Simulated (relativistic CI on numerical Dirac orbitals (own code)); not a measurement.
## Md LXXXVII: q coefficients and field-shift factors

These numbers are calculated, not measured: Dirac-Coulomb-Breit CI, KLI orbitals optimised for each configuration, derivatives by finite differences, unscaled Slater integrals, QED left out (own radial code, finite nucleus).

CI space (outside the closed core [Ne]): 3s2 3p3, 3s2 3p2 3d, 3s 3p4, 3s2 3p 3d2, 3p5, 3s 3p3 3d, 3p3 3d2, 3s 3p2 3d2. Levels of other configurations are missing.

With x = (α/α₀)² − 1 an excitation energy changes as ω = ω₀ + qx; K = 2q/ω₀ is the relative enhancement. Terms are leading LS components, so labels can repeat. The field-shift factor is F = δν/δ⟨r²⟩ for the transition from the lowest level.

Lowest level 3s2 3p3 2P°_3/2.

| Level | ω₀ (cm⁻¹) | q (cm⁻¹) | F (GHz/fm²) |
| --- | --- | --- | --- |
| 3s2 3p2 3d 2D_3/2 | 2813792 | 295800 | 300 |
| 3s2 3p2 3d 2D_5/2 | 5723388 | 3.186e+06 | 618 |
| 3s2 3p3 4S°_3/2 | 13417185 | 2.087e+07 | -18000 |
| 3s2 3p3 2D°_5/2 | 13543177 | 2.083e+07 | -18100 |
| 3s2 3p3 2P°_1/2 | 13737198 | 2.087e+07 | -18100 |
| 3s 3p4 4P_5/2 | 15909894 | 2.177e+07 | -107000 |
| 3s2 3p2 3d 4F_3/2 | 16106123 | 2.131e+07 | -43700 |
| 3s2 3p2 3d 4F_5/2 | 16172492 | 2.112e+07 | -21300 |
| 3s2 3p2 3d 4D_1/2 | 16198439 | 2.123e+07 | -32600 |
| 3s 3p4 2S_1/2 | 16275713 | 2.157e+07 | -75500 |
| 3s2 3p2 3d 2D_3/2 | 16284361 | 2.133e+07 | -47600 |
| 3s2 3p2 3d 2G_7/2 | 16305765 | 2.107e+07 | -17600 |
| 3s2 3p2 3d 2D_5/2 | 16723602 | 2.128e+07 | -23400 |

At this charge energies of transitions that change n are usually good to better than 1 %, and those within a shell (Δn = 0) to a few per cent.

**Question.** Which transition from the lowest level has the largest |K|?

**Answer.** 3s2 3p3 4S°_3/2 at 13417185 cm⁻¹, K = 3.11.
